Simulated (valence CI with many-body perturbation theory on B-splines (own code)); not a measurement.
**Which ion has this spectrum?**

A relativistic CI+MBPT calculation for an atom or ion with 49 electrons gives these levels (eV):

| J | Parity | E | g |
| --- | --- | --- | --- |
| 9/2 | odd | 0.000 | 0.82 |
| 3/2 | odd | 10.219 | 0.82 |
| 5/2 | odd | 16.979 | 0.82 |
| 11/2 | odd | 42.383 | 0.98 |
| 9/2 | odd | 47.413 | 0.98 |
| 13/2 | odd | 51.358 | 0.99 |
| 5/2 | odd | 51.568 | 1.00 |
| 3/2 | odd | 51.976 | 1.23 |
| 7/2 | odd | 51.979 | 0.98 |
| 15/2 | odd | 55.868 | 1.00 |
| 7/2 | odd | 56.973 | 1.06 |
| 5/2 | odd | 59.515 | 1.07 |
| 1/2 | odd | 59.586 | 0.21 |
| 3/2 | odd | 59.682 | 1.03 |

The energies are calculated, and their last digits are not significant.

Q: Which is it?
A. Mc66+
B. Cn63+
C. Fl65+
D. Mt60+

A: B. Cn63+, ground level (4f5/2^3) J=9/2.

Cost: the run behind this took 84 s of wall time on one thread of Intel Xeon at 2.3 GHz. The host was shared with other jobs.
